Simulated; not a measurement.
Compare A (`NC/N=C/[SiH3]`) with its isomer B (`C[SiH](N)C=N`).

Computed with an electronic-structure code on PBE0-D4/def2-TZVP structures; ΔE is electronic, products minus reactants. CCSD(T)/CBS is the MP2 limit (def2-TZVPP, def2-QZVPP) plus CCSD(T) − MP2 in def2-TZVPP, frozen cores. Functionals use def2-TZVPP. B3LYP here is the variant with VWN-RPA as its local correlation; programs differ in this. Each species was taken in one conformer, which may not be the lowest.

Question: Which isomer does CCSD(T)/CBS put lower? Give the gap. (Best estimate.)

Answer: The calculation gave: B, by 43.6 kcal/mol.

Question: Give E(B) − E(A) in kcal/mol with ωB97M-V, B3LYP, PBE-D4, B2PLYP, PBE0-D4, CCSD/def2-TZVPP, r2SCAN-D4. (Estimate.)

Answer: Computed: ωB97M-V -44.1, B3LYP -41.3, PBE-D4 -41.2, B2PLYP -42.5, PBE0-D4 -42.3, CCSD/def2-TZVPP -42.5, r2SCAN-D4 -43.8. None reverses the order clearly.

Largest T1 diagnostic: 0.011.

The D4 term adds −1.1 kcal/mol with B3LYP and −0.6 kcal/mol with PBE0; it sums over pairs of atoms, weighted by their polarisabilities, and B3LYP, whose exchange is more repulsive, gets the larger term. In def2-TZVPP, CCSD(T) changes the Hartree–Fock value by −1.7 kcal/mol (the triples alone add +0.1 kcal/mol) and MP2 changes it by −3.4 kcal/mol.

Wall times of runs on species here (13 atoms): PBE-D4/def2-TZVPP single point (2 runs), 2.5 to 2.8 s each; B97M-V/def2-TZVPP single point, 8.5 s; MP2/def2-QZVPP single point (2 runs), 31 to 32 s each; CCSD(T)/def2-TZVPP single point (2 runs), 3.3 to 3.6 min each. They ran on 4 threads of Arm Neoverse V1 or Arm Neoverse V2. The hosts were shared with other jobs. The program was a development build.
